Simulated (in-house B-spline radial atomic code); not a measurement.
Orbital energies and mean radii along the 42-electron series, configuration [Kr] 4d6. The effective charge is n√(-2ε), a non-relativistic measure. Computed with an all-electron radial atomic-structure program (B-spline basis): Dirac-Hartree-Fock, average of the configuration, finite nuclei.

```csv
ion,Z,energy of 4p3/2 (Eh),mean radius of 4p3/2 (bohr),energy of 3d3/2 (Eh),mean radius of 3d3/2 (bohr),effective charge of 4p3/2
Pa49+,91,-112.77,0.32433,-221.53,0.13503,60.071
U50+,92,-116.73,0.3194,-228.86,0.13309,61.117
Np51+,93,-120.76,0.3146,-236.32,0.13121,62.164
Pu52+,94,-124.86,0.30994,-243.9,0.12937,63.211
Am53+,95,-129.03,0.3054,-251.61,0.12757,64.258
Cm54+,96,-133.28,0.30099,-259.44,0.12582,65.306
Bk55+,97,-137.59,0.29669,-267.39,0.12411,66.354
Cf56+,98,-141.97,0.29251,-275.48,0.12244,67.403
```

(1) How does the screening of 4p3/2 change?

Results:

(1) Z less the effective charge goes from 30.93 at Z = 91 to 30.60 at Z = 98; as the effective charge is taken from the energy by the non-relativistic formula, relativistic binding enters this too.

Cost: 8 timed runs behind this took 0.43 to 0.93 s of wall time each (median 0.6 s), on one thread (processor not recorded).
